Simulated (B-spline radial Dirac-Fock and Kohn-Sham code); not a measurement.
**M3 emission of Pa⁺**

System: the Pa⁺ ion, [Rn] 5f2 7s2.

Input of the calculation (task.json; shells as n, l, electrons):

```json
{"items": [{
  "Z": 91,
  "q": 1,
  "cfg": [[1, 0, 2], [2, 0, 2], [2, 1, 6], [3, 0, 2], [3, 1, 6], [3, 2, 10], [4, 0, 2], [4, 1, 6], [4, 2, 10], [4, 3, 14], [5, 0, 2], [5, 1, 6], [5, 2, 10], [5, 3, 2], [6, 0, 2], [6, 1, 6], [7, 0, 2]],
  "A": 231,
  "rrms": 5.6995,
  "do": ["binding", "quiet", "decay"],
  "holes": ["K", "L1", "L2", "L3", "M1", "M2", "M3", "M4", "M5", "N1", "N2", "N3", "N4", "N5", "N6", "N7"]
}]}
```

Run with: `python xray_run.py task.json out`

Method: one-electron (LDA, Dirac) transition rates at Dirac-Fock energies. Computed with a radial finite-basis atomic code.

```csv
line,multipole,energy (eV),width (meV),share (%)
M3-M4,E1,570.3,0.158,0.121
M3-M5,E1,737.4,3.27,2.50
M3-N1,E1,2788.8,19.8,15.2
M3-N2,E2,2951.5,0.0663,0.0508
M3-N3,E2,3168.6,0.0558,0.0428
M3-N4,E1,3429.0,9.61,7.36
Mγ (M3-N5),E1,3469.0,72.4,55.5
M3-N6,E2,3813.1,0.170,0.130
M3-N7,E2,3823.0,1.01,0.772
M3-O1,E1,3868.0,4.99,3.83
M3-O4,E1,4080.2,2.03,1.56
M3-O5,E1,4087.6,15.6,12.0
M3-P1,E1,4132.7,1.04,0.796
M3-Q1,E1,4182.8,0.183,0.140
```

The listed lines hold 100.0 % of the radiative rate. The radiative width is 0.131 eV in the length form and 0.130 eV in the velocity form; the two differ because the transition energies are not eigenvalue differences of the potential that gave the orbitals.
